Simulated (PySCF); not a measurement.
**What settings do to a single point of [Ce(H2O)4]3+**

The sound run of [Ce(H2O)4]3+ (singlet in the valence; each metal's 4f electrons, 1 of them, lie in its core potential, out of spins and levels) uses PySCF 2.14.0, RKS TPSS, Ce lcecp-1-SVP with ECP47, O def2-SVP, H def2-SVP; non-relativistic Hamiltonian with scalar-relativistic core potentials where named; density fitting; no spin-orbit coupling, grid (50, 194), threshold 1e-8 Eh and 55 cycles, at the relaxed geometry:

```xyz
13

Ce    0.0001    0.0000    0.0000
O     1.4448    1.4031    1.3405
H     2.2514    1.1400    1.8549
H     1.3829    2.3807    1.4996
O    -1.4446   -1.3406    1.4032
H    -1.3827   -1.4996    2.3808
H    -2.2519   -1.8545    1.1398
O     1.4448   -1.4031   -1.3405
H     1.3829   -2.3807   -1.4996
H     2.2514   -1.1400   -1.8549
O    -1.4446    1.3406   -1.4032
H    -2.2519    1.8545   -1.1398
H    -1.3827    1.4996   -2.3808
```

There Ce1 has a Mulliken charge of 1.78 e and the dipole about the centre of mass is 0.00 D. Each run below changes one thing and starts from free metal ions and neutral atoms unless it says otherwise; with 55 cycles, smearing, a level shift and second-order steps follow where DIIS fails, and their cycles count. Energy shifts count from the sound run. On f atoms grids over 110 angular points are at least (60, 302).

```csv
change,outcome,cycles,energy shift (eV),largest force component (eV/Å),charge on Ce1 (e),dipole about the centre of mass (D)
"grid (40, 110)",converged,10,0.10,0.10,1.78,0.00
all coordinates × 1.12,converged,11,3.06,3.64,1.88,0.00
"start from the bare core Hamiltonian, limit 95 cycles",converged,13,0.0000,0.02,1.78,0.00
```

(1) How does the run with this change end: charge changed by +4, spin kept, limit 81 cycles?

Forces carry noise of the integration grid, about 0.01 to 0.03 eV/Å.

No frequency check is given that shows the relaxed geometry to be a minimum. An lcecp potential fixes the number of 4f electrons, so in runs with it no electron can move into or out of that shell.

## Answers

(1) outcome not converged, cycles 58.

Timing: 6 timed runs behind this (inputs of 13 atoms; 1 unconverged or failed) lasted 9 s to 3.8 min of wall time each (median 29 s), on 2 threads of Arm Neoverse V1. The hosts were shared, so the times are rough.
